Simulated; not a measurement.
Values are calculated unless marked as measured or tabulated.
All-electron atom: Lr X in [Rn] 5f8.

Level of theory: Dirac Kohn-Sham, relativistic LDA (MacDonald-Vosko exchange, VWN5 correlation), spin-unpolarised, spherical densities, finite nucleus; open shells fill j = l - 1/2 first; Fermi nuclear charge, rms radius 5.95 fm (estimated from 0.836 A^(1/3) + 0.57 fm) (a radial shooting solver on a logarithmic mesh with Libxc functionals).

Energy parts (hartree):
total: -37581.5231
kinetic: 49186.3828
electron-nucleus: -99544.9741
Hartree: 13240.7487
exchange-correlation: -463.6805

Orbitals (lengths in bohr, moments of r in powers of bohr; <r^-3> diverges for s and p1/2):
orbital,occ.,eigenvalue (hartree),<r^-3>,<r^2>,<r>,small-component weight
1s1/2,2,-5589.904,-,0.0001892,0.01150,1.65e-01
2s1/2,2,-1097.481,-,0.002729,0.04731,4.00e-02
2p1/2,2,-1064.670,-,0.001822,0.03757,4.03e-02
2p3/2,4,-818.2012,53050,0.002972,0.04935,3.23e-02
3s1/2,2,-291.2948,-,0.01776,0.1239,1.39e-02
3p1/2,2,-275.8576,-,0.01571,0.1154,1.40e-02
3p3/2,4,-217.3241,13850,0.02169,0.1365,1.16e-02
3d3/2,4,-193.2008,2501,0.01601,0.1168,1.15e-02
3d5/2,6,-182.1463,1789,0.01756,0.1228,1.09e-02
4s1/2,2,-83.16795,-,0.08045,0.2666,5.30e-03
4p1/2,2,-75.87745,-,0.07891,0.2629,5.21e-03
4p3/2,4,-59.73706,3894,0.1040,0.3026,4.28e-03
4d3/2,4,-48.28007,677.0,0.1003,0.2951,4.07e-03
4d5/2,6,-45.44690,468.8,0.1078,0.3062,3.86e-03
4f5/2,6,-30.27957,123.9,0.09558,0.2871,3.53e-03
4f7/2,8,-29.47379,114.0,0.09897,0.2924,3.44e-03
5s1/2,2,-23.90590,-,0.3206,0.5353,1.91e-03
5p1/2,2,-20.80684,-,0.3379,0.5484,1.81e-03
5p3/2,4,-16.42527,1055,0.4423,0.6278,1.45e-03
5d3/2,4,-11.85861,162.1,0.5143,0.6739,1.24e-03
5d5/2,6,-11.19356,110.5,0.5528,0.6989,1.17e-03
5f5/2,6,-5.91739,20.24,0.8196,0.8414,7.95e-04
5f7/2,2,-5.78994,18.41,0.8499,0.8570,7.69e-04
6s1/2,2,-7.63851,-,1.318,1.089,5.69e-04
6p1/2,2,-6.55188,-,1.500,1.161,5.02e-04
6p3/2,4,-5.56515,237.2,1.951,1.326,3.98e-04

The highest occupied level is 6p3/2 at -151.44 eV. For comparison, the ionisation energy in NIST's Atomic Spectra Database is 165 eV (theoretical). In exact Kohn-Sham theory the highest level is minus the ionisation energy, but local and semilocal functionals leave it too shallow, through self-interaction and a potential that decays too fast; potentials with the right tail come closer. The electron density at the nucleus is 1.542e+07 e/bohr^3. Summed over all electrons, <r^2> = 32.01 bohr^2, which gives a Langevin (diamagnetic) susceptibility term of -25.4 x 10^-6 cm^3/mol. The density falls to 0.001 e/bohr^3 at r = 2.64 bohr.

Beside tabulated values, note that spin-unpolarised runs miss the spin-polarisation part of the exchange energy of open shells.

The calculation behind this took 0.17 s on one thread (processor not recorded).
